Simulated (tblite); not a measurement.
C7H13 (doublet state).
Atom-mapped SMILES: `[CH2:1][C@@H:2]([CH:3]=[CH2:4])[CH2:5][CH2:6][CH3:7]` (hydrogens: H8, H9 on C1; H10 on C2; H11 on C3; H12, H13 on C4; H14, H15 on C5; H16, H17 on C6; H18, H19, H20 on C7)

Geometry (GFN2-xTB, Å), atoms numbered from 1 in this order:
```
atom  x, y, z in Å
C1    -1.570    1.888   -0.032
C2    -0.827    0.644    0.252
C3    -1.622   -0.415   -0.476
C4    -2.428   -1.283    0.112
C5     0.622    0.683   -0.249
C6     1.362   -0.619    0.047
C7     2.796   -0.585   -0.469
H8    -1.446    2.379   -0.979
H9    -2.395    2.181    0.587
H10   -0.843    0.426    1.324
H11   -1.535   -0.386   -1.554
H12   -3.007   -1.995   -0.452
H13   -2.537   -1.320    1.183
H14    1.140    1.515    0.234
H15    0.624    0.869   -1.325
H16    0.826   -1.450   -0.418
H17    1.367   -0.793    1.125
H18    3.351    0.226   -0.003
H19    2.810   -0.434   -1.546
H20    3.304   -1.521   -0.247
```

Computed with GFN2-xTB (tblite): harmonic, unscaled wavenumbers at the GFN2-xTB geometry, gas phase. The method is semi-empirical: single wavenumbers can be off by several per cent or more. One conformer, not necessarily the lowest. Open shells enter through the occupations alone, without spin polarisation, and single modes of such species can be off by tens of per cent.

Harmonic wavenumbers (cm⁻¹): 68.4, 75.1, 101.1, 175.2, 195.0, 228.4, 234.7, 314.1, 338.1, 409.3, 507.4, 531.4, 647.7, 781.9, 845.1, 874.7, 889.8, 931.5, 957.8, 1010.6, 1022.3, 1064.0, 1106.0, 1132.6, 1142.9, 1164.2, 1225.6, 1246.4, 1265.9, 1281.5, 1288.5, 1322.5, 1364.6, 1399.9, 1410.1, 1415.7, 1491.1, 1499.5, 1504.5, 1507.4, 1676.7, 2934.7, 2961.1, 2973.7, 2977.8, 2984.5, 3029.9, 3032.4, 3037.6, 3057.7, 3096.2, 3120.0, 3126.0, 3169.0.

A = 4110, B = 1487, C = 1179 MHz; mass 97.102 u (most abundant isotopes); point group C1, symmetry number 1; spin multiplicity 2.

**Question.** What is the zero-point energy?

**Answer.** Half the sum of the wavenumbers: 38575 cm⁻¹ = 110.29 kcal/mol.

**Question.** Give the ideal-gas entropy at 298.15 K and 1 bar in the rigid-rotor, harmonic-oscillator model (classical rotation).

**Answer.** Translation 39.66, rotation 28.19, vibration 26.73, spin (R ln 2) 1.38: S = 96.0 cal/(mol K).

**Question.** And Cp and H(298.15 K) − H(0)?

**Answer.** Cp = 36.16 cal/(mol K), of which vibrations give 28.21 (their classical limit is 54 R = 107.3); H(298.15 K) − H(0) = 6.64 kcal/mol without the zero-point energy, 4.27 from vibrations.

**Question.** What must be added to the electronic energy to get the Gibbs energy at 298.15 K and 1 bar?

**Answer.** ZPE + [H(298.15 K) − H(0)] − T·S = 110.29 + 6.64 − 28.61 = 88.32 kcal/mol.

**Question.** Which modes carry the vibrational entropy at 298.15 K?

**Answer.** 68.4 cm⁻¹: 4.20; 75.1 cm⁻¹: 4.02; 101.1 cm⁻¹: 3.43; 175.2 cm⁻¹: 2.38; 195.0 cm⁻¹: 2.18; 228.4 cm⁻¹: 1.89 cal/(mol K); the other 48 give 8.64 together.

Hindered rotation and anharmonicity are outside this model. Other conformers, if any are populated, would add a mixing term that is left out. The structure is chiral; the term R ln 2 for an equal mix with its mirror image is left out.

On Arm Neoverse V2, one thread, no GPU, shared host with 192 logical CPUs at a one-minute load of 22, this took 0.48 s wall. The figure is for the frequency step alone.
